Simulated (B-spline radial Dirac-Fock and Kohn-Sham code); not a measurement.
# K-line shifts caused by a second vacancy in Ra²⁺

System: the Ra²⁺ ion in the configuration [Xe] 4f14 5d10 6s2 6p6.

Method: ΔSCF Dirac-Fock with Breit, self-energy and vacuum polarisation, finite nucleus, configuration average. Computed with an atomic code on a B-spline grid. Each two-hole energy is an average over J within one jj subconfiguration, not an observable level; in light atoms, where LS coupling holds, the j-resolved values are not observed lines, and for a K spectator the Kα1 hypersatellite is nearly forbidden. Correlation energy is missing from these numbers.

Lines without a spectator: Kα2 (K-L2) 85425.0 eV, Kα1 (K-L3) 88464.4 eV, Kβ3 (K-M2) 99418.9 eV, Kβ1 (K-M3) 100117.3 eV. Shifts in eV with one spectator hole (a dash: not computed, or left out as unreliable):

| spectator hole | Kα2 | Kα1 | Kβ3 | Kβ1 |
| --- | --- | --- | --- | --- |
| K (1s) | +1295.7 | +1441.5 | +1691.7 | +1726.6 |
| L2 (2p1/2) | +178.4 | +254.3 | – | +448.7 |
| L3 (2p3/2) | +108.6 | +129.1 | +293.1 | – |
| M2 (3p1/2) | – | +42.8 | +74.7 | +89.5 |
| M3 (3p3/2) | +17.85 | – | +54.6 | +57.0 |
| M4 (3d3/2) | +5.26 | +2.40 | – | – |
| M5 (3d5/2) | -1.01 | +4.29 | – | – |
